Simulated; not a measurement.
`CBSCN`. The species carries charge 0 and has multiplicity 1. Geometry: relaxed with PBE0-D4/def2-TZVP. It is one conformer, not always the lowest.

```xyz
13

C     0.982    1.139    1.996
B     0.120    0.486    0.872
S     0.575   -1.062    0.147
C    -0.743   -1.327   -1.131
N    -0.671   -0.525   -2.307
H     1.866    0.568    2.287
H     0.366    1.303    2.888
H     1.305    2.138    1.680
H    -0.878    1.020    0.468
H    -1.697   -1.168   -0.630
H    -0.664   -2.382   -1.394
H     0.208   -0.648   -2.792
H    -0.770    0.458   -2.085
```

What is the dipole moment at ωB97M-V/def2-TZVPP? (Best estimate.)

Computed: 0.59 D, with components (0.06, 0.52, -0.28) D in this frame, pointing from negative to positive charge.

And with PBE, r2SCAN, B3LYP? (Estimate.)

The program gave: PBE 0.65 D, r2SCAN 0.69 D, B3LYP 0.61 D.

Give the Mulliken charges with ωB97M-V, r2SCAN, PBE in def2-TZVPP. (Estimate.)

Computed: 
```
atom  ωB97M-V  r2SCAN    PBE
  C1    -0.32   -0.21  -0.32
  B2    -0.08    0.02   0.00
  S3    -0.09   -0.14  -0.13
  C4    -0.12    0.10  -0.04
  N5    -0.27   -0.35  -0.31
  H6     0.10    0.05   0.09
  H7     0.11    0.06   0.10
  H8     0.11    0.06   0.10
  H9     0.05   -0.02  -0.01
 H10     0.14    0.07   0.11
 H11     0.14    0.07   0.11
 H12     0.11    0.14   0.15
 H13     0.12    0.15   0.15
```

B3LYP here is the variant with VWN-RPA as its local correlation; programs differ in this.

Wall-clock times of runs on this molecule (13 atoms): PBE0-D4/def2-TZVPP single point, 2.5 s; wB97M-V/def2-TZVPP single point, 9.5 s; PBE0-D4/def2-TZVP relaxation, 41 s. They ran on 4 threads of Arm Neoverse V2. The hosts were shared, and the program was a development build.
